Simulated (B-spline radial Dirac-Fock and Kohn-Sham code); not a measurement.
Binding energies of At⁴⁺ at several levels of theory

System: astatine as At⁴⁺, [Xe] 4f14 5d10 6s2 6p1.

The density-functional columns are spherical, spin-unpolarised Dirac-Kohn-Sham results without Breit or QED terms: −ε is minus the orbital energy of the initial state and ΔSCF the difference of two total energies. The reference in the last column comes from relaxed Dirac-Fock hole states (ΔSCF) with Breit and QED corrections and a finite nucleus. All numbers are from a radial B-spline solver, in eV; a selection of levels is shown. For the 1s level of heavy atoms much of the gap between ΔSCF and the reference is the Breit and QED part, -558.7 eV here; for other levels the error of the functional can be larger.

| level | PBE −ε | PBE ΔSCF | LDA −ε | LDA ΔSCF | Dirac-Fock |
| --- | --- | --- | --- | --- | --- |
| K (1s) | 95714.3 | 96397.4 | 95641.3 | 96321.9 | 95772.4 |
| L1 (2s) | 17371.9 | 17501.5 | 17360.6 | 17490.6 | 17540.6 |
| L2 (2p1/2) | 16716.6 | 16885.1 | 16711.2 | 16879.8 | 16829.7 |
| L3 (2p3/2) | 14116.9 | 14253.8 | 14114.2 | 14251.3 | 14259.8 |
| M1 (3s) | 4270.1 | 4310.4 | 4267.1 | 4307.5 | 4372.3 |
| M2 (3p1/2) | 3971.2 | 4014.7 | 3970.0 | 4013.6 | 4053.6 |
| M3 (3p3/2) | 3385.1 | 3423.5 | 3384.7 | 3423.2 | 3468.5 |
| M4 (3d3/2) | 2895.2 | 2941.3 | 2895.5 | 2941.7 | 2955.9 |
| M5 (3d5/2) | 2772.0 | 2816.3 | 2772.3 | 2816.7 | 2834.8 |
| N1 (4s) | 1038.0 | 1057.5 | 1036.6 | 1056.1 | 1098.0 |
| N2 (4p1/2) | 906.4 | 925.9 | 905.8 | 925.3 | 957.8 |
| N3 (4p3/2) | 760.1 | 778.3 | 759.4 | 777.6 | 810.6 |
| N4 (4d3/2) | 546.1 | 564.2 | 546.0 | 564.2 | 583.6 |
| N5 (4d5/2) | 518.8 | 536.5 | 518.7 | 536.5 | 556.2 |
| N6 (4f5/2) | 239.9 | 257.7 | 240.4 | 258.2 | 258.1 |
| N7 (4f7/2) | 233.4 | 251.0 | 233.9 | 251.5 | 251.8 |
| O1 (5s) | 227.9 | 239.0 | 228.2 | 239.3 | 250.7 |
| O2 (5p1/2) | 180.8 | 191.5 | 181.2 | 191.9 | 198.6 |
| O3 (5p3/2) | 150.9 | 161.0 | 151.0 | 161.1 | 168.9 |
| O4 (5d3/2) | 83.60 | 92.58 | 83.82 | 92.80 | 91.81 |
| O5 (5d5/2) | 79.61 | 88.40 | 79.80 | 88.59 | 87.86 |
| P1 (6s) | 57.76 | 63.76 | 58.26 | 64.31 | 61.36 |
| P2,3 (6p) | 42.36 | 47.44 | 42.80 | 47.90 | 46.79 |

Q: Order the estimates of the K (1s) level by their distance from the Dirac-Fock value, nearest first.
A. LDA −ε
B. LDA ΔSCF
C. PBE −ε
D. PBE ΔSCF

A: C (58.1 eV), A (131.1 eV), B (549.5 eV), D (625.1 eV).

An eigenvalue near the reference for a deep level is a cancellation of errors: it lacks relaxation, carries self-interaction and omits Breit and QED terms.

Values without a named source are computed, but for edge energies of neutral atoms, which are taken from tables.

Run time: one of the runs behind this took 16 s of wall time on one thread of Intel Xeon Platinum 8488C (Sapphire Rapids). The host was shared with other jobs, which can slow a run.
